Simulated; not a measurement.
Saddle point of C$_{2}$H$_{7}$GaO, singlet (C₂H₇GaO ([CH3][O][GaH][CH3]) → CH₃Ga ([CH3][Ga]) + CH₄O ([CH3][OH]); bonds formed: O2–H4; bonds broken: Ga1–O2, Ga1–H4), PBE0-D4/def2-TZVP structure:

Ga1  (-1.280, -0.637, 0.410)
O2  (0.436, -0.065, 1.283)
C3  (1.737, -0.075, 0.746)
H4  (-0.301, -1.221, 1.599)
C5  (-1.679, 0.399, -1.226)
H6  (2.475, 0.072, 1.541)
H7  (1.855, 0.732, 0.013)
H8  (1.970, -1.023, 0.241)
H9  (-0.918, 0.187, -1.983)
H10  (-2.661, 0.164, -1.638)
H11  (-1.635, 1.466, -0.988)
(Å)

Energies are electronic, without zero-point energy. Barriers and step energies count from the start structure reached by relaxing down the imaginary mode; all methods use the PBE0-D4 structures, on which another method's saddle can fall below an end. Computed with an electronic-structure code (basis: def2-TZVPP, with def2-QZVPP for the basis limit); correlated methods freeze the cores. Filled d shells of the heavier atoms are correlated. The def2 sets are not built for correlating such inner shells, so the correlated values are less sure here. B3LYP uses VWN-RPA correlation. Extrapolation: Hartree–Fock as exp(−7.88 √X), correlation as X^−2.97.

```
      method  barrier (kcal/mol)  step energy (kcal/mol)
       SPW92               46.18                   24.79
      PBE-D4               47.45                   20.85
     BLYP-D4               47.98                   17.74
   r2SCAN-D4                   ?                   25.79
      B97M-V               56.51                   25.38
     PBE0-D4                   ?                   22.53
    B3LYP-D4               54.03                   19.51
  r2SCAN0-D4               58.36                   25.43
    BHLYP-D4               62.66                   21.51
CAM-B3LYP-D4               58.34                   22.83
     wB97X-V               60.86                   25.64
     wB97M-V               57.99                   21.46
      B2PLYP               56.24                   23.12
    PBE-QIDH               60.43                   26.77
  RPA on PBE                   ?                   23.39
          HF               75.20                   22.91
         MP2               59.06                   27.84
        CCSD               62.80                   24.49
     CCSD(T)               59.34                   24.84
```

**Question.** Fill in the withheld barriers. (An estimate is asked for; the value comes from the calculation.)

**Answer.** Computed: RPA on PBE 57.08; r2SCAN-D4 53.31; PBE0-D4 54.96 kcal/mol. Each is the energy of the saddle less that of the start structure, by the same method.

For comparison, the barrier by CCSD(T) at an estimated basis limit (MP2 extrapolated from triple and quadruple zeta, plus CCSD(T) − MP2 in triple zeta) is 57.67 kcal/mol.

The T1 diagnostic stays at or below 0.017. The restricted Hartree–Fock reference is unstable towards an unrestricted one at one or more of these structures.

Labels in which every atom is bracketed show which atoms are joined, not bond orders.

For scale, one of the runs: CCSD(T)/def2-TZVPP, 239 basis functions, launched by `dft run in.yaml --threads 4 --pin off --events-out ev --progress --plain --max-ram 9574MiB`. Time: 46 s of wall clock on 4 CPU threads of an Intel Xeon 6975P-C; the host was shared. Peak host memory: 5.1 GiB.
